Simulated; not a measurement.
Someone proposes this structure and relaxes it. C2H6OSi2, drawn as OC[Si@H]1[C][SiH2]1.

```xyz
11

O     -1.5723    -0.8367     0.8224
C      1.3355     0.2502     1.5199
Si     1.9684    -0.4819    -0.0528
Si     0.2718     1.0132     0.2116
C     -1.3417     0.1424    -0.1495
H     -2.4316    -1.2683     0.5772
H      1.4207    -1.7898    -0.4424
H      3.1307     0.1797    -0.6638
H      0.6585     2.2230    -0.5289
H     -1.2784    -0.3244    -1.1564
H     -2.1616     0.8927    -0.1373
```
Charge 0, spin multiplicity 1.

Level of theory: PBE0/def2-TZVP, restricted.

After 28 energy evaluations the energy has fallen by 62.0 kcal/mol and it rearranges, SMILES OC[SiH]=C=[SiH2]. Against the intended bonding: No longer counted as bonds: Si3–Si4 (2.28 → 3.34 Å). The end point (Cs): minimum.

Final geometry:
```xyz
11

O     -1.7747    -0.8145     0.8287
C      1.3725     0.0804    -0.2692
Si     2.7950    -0.7324     0.0626
Si    -0.0852     0.8452    -0.5581
C     -1.8011     0.3500     0.0413
H     -2.6723    -1.0182     1.1029
H      3.3548    -1.8067    -0.7920
H      3.6642    -0.4405     1.2275
H     -0.2174     2.0811    -1.3714
H     -2.4287     0.2373    -0.8581
H     -2.2071     1.2185     0.5858
```

Another start of this set ends 86.9 kcal/mol lower at this level (C1=C[SiH2][SiH2]O1; Cs). Bonds are judged by distance (1.2 times the sum of covalent radii, 1.32 for bridging hydrogen, 1.5 where pieces are held stiffly; atoms across a flat four-ring of two O, N, S or halogen bridges, and doubly bridged s-block atoms, are not joined).
